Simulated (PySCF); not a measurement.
Species: C3H10Ge.
SMILES with atom numbers: `[CH3:1][CH2:2][CH2:3][GeH3:4]` (hydrogens: H5, H6, H7 on C1; H8, H9 on C2; H10, H11 on C3; H12, H13, H14 on Ge4)

Geometry (GFN2-xTB, Å), atoms numbered from 1 in this order:
```xyz
14
C3H10Ge angstrom
C     -1.6040    0.1669   -0.1412
C     -0.8345   -0.3484    1.0653
C      0.5509    0.2795    1.1682
Ge     1.7190   -0.0910   -0.3825
H     -1.6986    1.2503   -0.0982
H     -2.6009   -0.2666   -0.1780
H     -1.0800   -0.0965   -1.0604
H     -1.3991   -0.1335    1.9775
H     -0.7322   -1.4343    0.9903
H      1.0492   -0.0924    2.0667
H      0.4560    1.3609    1.2882
H      1.5977   -1.5137   -0.8299
H      1.4196    0.7715   -1.5681
H      3.1564    0.1468   -0.0400
```

A PySCF run (density fitting, gas phase, GFN2-xTB geometry) gave HOMO -8.10 eV, LUMO 0.24 eV, dipole 0.92 D and E = -2197.040 Eh.

Question: Which of these levels was it?
A. KT3/def2-TZVP
B. KT2/cc-pVDZ
C. B3LYP/def2-SVPD
D. PBE0/pcSseg-1
E. PBE0/def2-TZVP

Answer: C. It is B3LYP/def2-SVPD. All candidates on this geometry:

| level and settings | kind | basis functions | SCF cycles | E (Eh) | HOMO (eV) | LUMO (eV) | dipole (D) |
| --- | --- | --- | --- | --- | --- | --- | --- |
| KT3/def2-TZVP, fitting basis def2-universal-jkfit | GGA | 201 | 10 | -2207.3504 | -7.15 | 0.06 | 0.93 |
| KT2/cc-pVDZ, grid level 4, energy threshold 1e-07 Eh | GGA | 119 | 8 | -2207.9077 | -7.05 | 0.42 | 0.92 |
| B3LYP/def2-SVPD | global hybrid | 178 | 10 | -2197.0404 | -8.10 | 0.24 | 0.92 |
| PBE0/def2-TZVP, level shift 0.2 Eh | global hybrid | 201 | 10 | -2196.9568 | -8.27 | 0.93 | 0.93 |
| PBE0/pcSseg-1 | global hybrid | 142 | 10 | -2196.6795 | -8.35 | 1.16 | 0.86 |

The nearest other candidate, by the summed differences of HOMO and LUMO, is PBE0/def2-TZVP: its HOMO differs by -0.17 eV and its LUMO by +0.69 eV. Cycle counts include a coarse-grid stage where the run had one. KT2 and KT3 were designed for NMR shieldings or shifts; total energies of different functionals aren't comparable.

Wall time of the runs with 14 atoms in the input: PBE0/pcSseg-1 NMR shielding, 14 s; TDDFT KT2/cc-pVDZ, 20 s; KT3/def2-TZVP indirect spin-spin coupling, 22 s; TDDFT B3LYP/def2-SVPD, 23 s; PBE0/def2-TZVP NMR shielding, 24 s. They ran on one thread of AMD EPYC 7B13 (where recorded). Each time covers all that its run computed. Some hosts were shared with other jobs.
